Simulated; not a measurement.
Reactions of FH₅O₂Si₂ (`O[SiH2]O[SiH2]F`).

Calculated with an electronic-structure code (gas phase, PBE0-D4/def2-TZVP geometries, no zero-point term in ΔE). CCSD(T)/CBS adds triple-zeta CCSD(T) − MP2 to the extrapolated MP2 energy (def2 sets, frozen cores). This one scheme is used for every species, atoms too. Open shells (•) are unrestricted, without spin–orbit coupling. Spin–orbit coupling would lower the free atoms: a little for F, O, Si. Each species was taken in one conformer, which may not be the lowest.

Task: Order these by ΔE at CCSD(T)/CBS, lowest first. (Best estimate.)
A. `O[SiH2]O[SiH2]F` → `[OH]`• + `F[SiH2]O[SiH2]`•
B. `O[SiH2]O[SiH2]F` → `O[SiH2]F` + `O[SiH]`
C. `O[SiH2]O[SiH2]F` + SiH₄ → `F[SiH2]O[SiH2][SiH3]` + H₂O
D. `O[SiH2]O[SiH2]F` + HCl → `F[SiH2]O[SiH2]Cl` + H₂O
E. `O[SiH2]O[SiH2]F` → F• + `O[SiH2]O[SiH2]`•
F. `O[SiH2]O[SiH2]F` → F• + 5 H• + 2 O• + 2 Si•
G. `O[SiH2]O[SiH2]F` + `N=CF` → `O[SiH2]/N=C/F` + `O[SiH2]F`
H. `O[SiH2]O[SiH2]F` + SiH₄ → `O[SiH2]O[SiH2][SiH3]` + H–F

Result: D (+0.3 kJ/mol), G (+64.7 kJ/mol), C (+116.0 kJ/mol), H (+159.1 kJ/mol), B (+312.9 kJ/mol), A (+574.0 kJ/mol), E (+682.9 kJ/mol), F (+3808.6 kJ/mol).

Largest T1 diagnostic: 0.016, for `O[SiH]`.

Wall-clock times of runs on species here (2 to 13 atoms): PBE0-D4/def2-TZVP relaxation (15 runs), 0.65 s to 2.4 min each; PBE0-D4/def2-TZVP vibrational analysis (13 runs), 0.8 s to 3.2 min each. They ran on 2 to 4 threads of various AMD EPYC, Arm Neoverse and Intel Xeon processors (where recorded). Some hosts were shared with other jobs. The program was a development build.
